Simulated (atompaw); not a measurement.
## Po (Z = 84): PAW (atompaw) pseudisation with PBE, scalar-relativistic reference atom.

| Property | Result |
| --- | --- |
| Element | polonium |
| Generator | atompaw 4.2.0.5 |
| Type | PAW |
| Functional | PBE |
| Relativity | scalar-relativistic |
| Frozen core | [Xe] 4f14 5d10 |
| Valence charge | 6 |
| Reference configuration | 6s2 6p3 (charge +1) |
| Partial waves | 6s (bound): rc 1.85 bohr; 6s channel at -0.05 Ry: rc 1.85 bohr; 6p (bound): rc 1.85 bohr; 6p channel at -0.65 Ry: rc 1.85 bohr; 6d channel at 0.45 Ry: rc 1.85 bohr; 6d channel at 1.25 Ry: rc 1.85 bohr |
| Local potential | troulliermartins scheme with l = 3 at 0.5 Ry, radius 1.35 bohr |
| Core correction | smooth core density matched at 1.00 bohr |
| Augmentation charge | besselshape compensation charge, radius 1.60 bohr; PAW radius 1.85 bohr; waves and projectors: custom polynom vanderbiltortho |

All-electron outer shells of the reference configuration (PBE, scalar-relativistic, ld1.x):

| shell | level (eV) | outermost node (bohr) | outermost maximum (bohr) |
| --- | --- | --- | --- |
| 6s | -24.98 | 0.96 | 1.77 |
| 6p | -12.97 | 1.10 | 2.24 |

What the tests gave:

* Cutoffs needed: 21 Ry and 35 Ry (the cutoffs (Ry, on a coarse ladder) from which the occupation-weighted sum of valence levels, in a spherical-Bessel basis at the reference potential, stays within 10 and 1 mRy of its value at 400 Ry)
* Ghost test: ghost states, extra bound levels that the all-electron valence spectrum of the same l lacks: s at -420.2 eV, p at -122.9 eV, d at -41.9 eV; a true bound ghost makes a file unfit for plane-wave use (spherical-Bessel basis up to 400 Ry, 20 bohr box)
* Lowest eigenvalue of the overlap operator: 0.10 (s channel)
* Overlap eigenvalues printed by atompaw (projector basis): 0.293, 8.26, 24.1, 346, 1.04e+03, 1.05e+05
* Share of each valence orbital outside the PAW sphere: 6s 57 %, 6p 81 %

Generation and tests took about 6.8 s on one core of a shared server CPU.
